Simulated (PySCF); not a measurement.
Choosing a molecule for a target property.

Species are written as SMILES; each is one conformer at its optimised geometry, gas phase (atoms past krypton carry core potentials, spin–orbit coupling is left out). Electronic properties by PySCF.

Dipoles, sizes and rotational constants follow the conformer. The torsions of the flexible species, by atom-mapped SMILES:
- `[CH:1]#[C:2][C:3](=[CH2:4])[C:5](=[CH2:6])[CH2:7][C:8]([NH2:9])=[O:10]`: C2–C3–C5–C6 142°, C3–C5–C7–C8 -71°, C5–C7–C8–N9 82°, H–N9–C8–C7 -3°, H–N9–C8–C7 -175°

Question: Wanted: lowest triplet excitation (Tamm–Dancoff) between 5 eV and 6.5 eV (TDA wB97X-D/def2-SVPD) and vertical ionisation energy above 11 eV (ΔSCF wB97X-D/def2-SVPD), at PBE0-D3(BJ)/def2-SVP geometries. Which candidate meets both?
A. `C=[CH][Re](=[O])(=[O])=[O]`
B. `C#CC(=C)C(=C)CC(N)=O`
C. `O->B(Cl)(Cl)Cl`
D. `[H]B([H])([H])<-[C-]#[N+]C`
E. `N#[N]->[Cu+]<-[N]#N`

Answer: E. Computed values:
| species | lowest triplet excitation (Tamm–Dancoff) | vertical ionisation energy |
| --- | --- | --- |
| C#CC(=C)C(=C)CC(N)=O | 3.14 eV | 8.85 eV |
| C=[CH][Re](=[O])(=[O])=[O] | 3.71 eV | 11.28 eV |
| N#[N]->[Cu+]<-[N]#N | 5.68 eV | 17.29 eV |
| [H]B([H])([H])<-[C-]#[N+]C | 5.84 eV | 10.50 eV |
| O->B(Cl)(Cl)Cl | 7.18 eV | 10.82 eV |

Question: Wanted: HOMO–LUMO gap between 10 eV and 10.7 eV (wB97X-D/def2-SVPD) and HOMO energy above -9.4 eV (wB97X-D/def2-SVPD), at PBE0-D3(BJ)/def2-SVP geometries. Which candidate meets both?
A. `C=[CH][Re](=[O])(=[O])=[O]`
B. `C#CC(=C)C(=C)CC(N)=O`
C. `[H]B([H])([H])<-[C-]#[N+]C`
D. `[H]B([H])([H])<-[c-]1n(C)cc[n+]1C`
E. `O->B(Cl)(Cl)Cl`

Answer: D. Computed values:
| species | HOMO–LUMO gap | HOMO energy |
| --- | --- | --- |
| C#CC(=C)C(=C)CC(N)=O | 8.86 eV | -8.78 eV |
| C=[CH][Re](=[O])(=[O])=[O] | 9.40 eV | -11.04 eV |
| [H]B([H])([H])<-[c-]1n(C)cc[n+]1C | 10.38 eV | -8.41 eV |
| O->B(Cl)(Cl)Cl | 11.05 eV | -10.34 eV |
| [H]B([H])([H])<-[C-]#[N+]C | 11.48 eV | -9.95 eV |

Timing: 6 timed runs behind this (TDDFT wB97X-D/def2-SVPD; inputs of 5 to 19 atoms) took 21 s to 6.6 min of wall time each (median 1.7 min), on one thread of AMD EPYC (where recorded). Some hosts were shared with other jobs, which can slow a run.
